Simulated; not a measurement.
Neutral promethium, 61 electrons, occupied as [Xe] 4f5 6s1 5f1 (not the ground configuration). Method: scalar-relativistic Kohn-Sham, LDA (Slater exchange, VWN5 correlation), spin-polarised, spherical densities, point nucleus; open shells are filled with parallel spins first (spin-orbit coupling, left out, can overturn this in heavy ions); computed with a radial shooting solver on a logarithmic mesh with Libxc functionals.

Unscreened Slater integrals over Kohn-Sham orbitals (eV). They are taken over the spin-up orbitals.

F0(5f,5f): 1.5268
F2(5f,5f): 0.85812
F4(5f,5f): 0.57659
F6(5f,5f): 0.42824
F0(5f,6s): 1.9037
G3(5f,6s): 0.042106
F0(5f,4f): 1.9130
F2(5f,4f): 0.025964
F4(5f,4f): 0.0042222
F6(5f,4f): 0.0022769
G0(5f,4f): 0.0051325
G2(5f,4f): 0.0039272
G4(5f,4f): 0.0026123
G6(5f,4f): 0.0019094
F0(5f,5p): 1.9102
F2(5f,5p): 0.050915
G2(5f,5p): 0.0012878
G4(5f,5p): 0.0010792
F0(6s,6s): 6.2929
F0(6s,4f): 8.1249
G3(6s,4f): 0.37577
F0(6s,5p): 7.7886
G1(6s,5p): 0.62958
F0(4f,4f): 25.001
F2(4f,4f): 11.426
F4(4f,4f): 7.0840
F6(4f,4f): 5.0730
F0(4f,5p): 17.076
F2(4f,5p): 6.2436
G2(4f,5p): 3.6853
G4(4f,5p): 2.7510
F0(5p,5p): 14.574
F2(5p,5p): 7.8123

Derived for the open shells (J is the average intra-shell exchange parameter used in DFT+U). 4f: F4/F2 = 0.620, F6/F2 = 0.444, J = (286 F2 + 195 F4 + 250 F6)/6435 = 0.9196 eV. 5f: F4/F2 = 0.672, F6/F2 = 0.499, J = (286 F2 + 195 F4 + 250 F6)/6435 = 0.07225 eV.

The calculation behind this took 0.45 s (wall time) on one thread (processor not recorded).
